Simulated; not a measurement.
Results of a calculation; reference values are marked as such.
Species: neutral copernicium. Configuration: [Rn] 5f14 6d10 7s2 (a chosen configuration; the ground configuration is not known).

Code: a radial shooting solver on a logarithmic mesh with Libxc functionals. Model: Dirac Kohn-Sham, Wu-Cohen GGA, spin-unpolarised, spherical densities, point nucleus.

Energy parts (hartree):
| part | energy |
|---|---|
| total | -47521.4952 |
| kinetic | 69623.4031 |
| electron-nucleus | -133361.2298 |
| Hartree | 16919.9557 |
| exchange-correlation | -703.6242 |

Orbitals (lengths in bohr, moments of r in powers of bohr):
orbital,occ.,eigenvalue (hartree),<r>
1s1/2,2,-7090.672,0.009719
2s1/2,2,-1440.938,0.03996
2p1/2,2,-1395.045,0.03114
2p3/2,4,-994.1637,0.04462
3s1/2,2,-385.3767,0.1062
3p1/2,2,-365.1902,0.09848
3p3/2,4,-268.2299,0.1225
3d3/2,4,-240.1609,0.1044
3d5/2,6,-223.7204,0.1109
4s1/2,2,-109.7768,0.2282
4p1/2,2,-100.3313,0.2243
4p3/2,4,-72.72630,0.2682
4d3/2,4,-59.09016,0.2596
4d5/2,6,-54.66774,0.2711
4f5/2,6,-36.77025,0.2504
4f7/2,8,-35.47028,0.2558
5s1/2,2,-28.29573,0.4518
5p1/2,2,-24.17014,0.4605
5p3/2,4,-16.27499,0.5468
5d3/2,4,-10.57033,0.5785
5d5/2,6,-9.46244,0.6042
5f5/2,6,-2.75128,0.7035
5f7/2,8,-2.51943,0.7205
6s1/2,2,-5.00643,0.9259
6p1/2,2,-3.54946,0.9927
6p3/2,4,-1.92490,1.233
6d3/2,4,-0.37139,1.668
6d5/2,6,-0.25498,1.827
7s1/2,2,-0.35104,2.436

The highest occupied level is 6d5/2 at -6.938 eV. Summed over all electrons, <r^2> = 78.31 bohr^2, which gives a Langevin (diamagnetic) susceptibility term of -62 x 10^-6 cm^3/mol.

The calculation behind this took 0.51 s of wall time on one thread (processor not recorded).
